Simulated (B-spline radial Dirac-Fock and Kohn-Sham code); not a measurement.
**X-ray emission lines of Hs**

System: neutral hassium in the configuration 1s2 2s2 2p6 3s2 3p6 3d10 4s2 4p6 4d10 4f14 5s2 5p6 5d10 5f14 6s2 6p6 6d5 7s2 7p1 (an excited configuration).

Level of theory: relaxed Dirac-Fock hole states (ΔSCF) with Breit and QED corrections and a finite nucleus; a radial atomic solver. A line energy is the difference of two single-hole energies; the list is a selection of electric-dipole transitions between resolved j subshells. Correlation and solid-state effects are left out.

```
 line  energy (keV)  wavelength (Å)
 Kβ2'       171.227        0.072409
Kβ2''       170.632        0.072662
  Kβ1       166.331        0.074541
  Kβ3       164.226        0.075496
  Kα1       148.041        0.083750
  Kα2       139.324        0.088990
  Lγ4        34.367         0.36076
  Lγ6        33.461         0.37054
  Lγ3        32.961         0.37615
  Lγ2        32.366         0.38307
  Lγ1        32.266         0.38426
  Lγ5        31.074         0.39899
  Lβ3        28.065         0.44178
  Lβ1        27.753         0.44674
  Lβ4        25.960         0.47759
  Lβ5        24.767         0.50060
   Lη        24.411         0.50790
  Lβ7        24.327         0.50966
  Lβ2        23.648         0.52429
 Lβ15        23.548         0.52651
  Lβ6        22.357         0.55457
  Lα1        19.408         0.63882
  Lα2        19.036         0.65132
   Lℓ        15.694         0.79003
   Mγ        5.3583          2.3139
   Mβ        5.0894          2.4361
  Mα1        4.7449          2.6130
  Mα2        4.7168          2.6286
  Mζ1        3.7777          3.2820
  Mζ2        3.5554          3.4872
```

Values without a named source are computed, but for edge energies of neutral atoms, which are taken from tables.
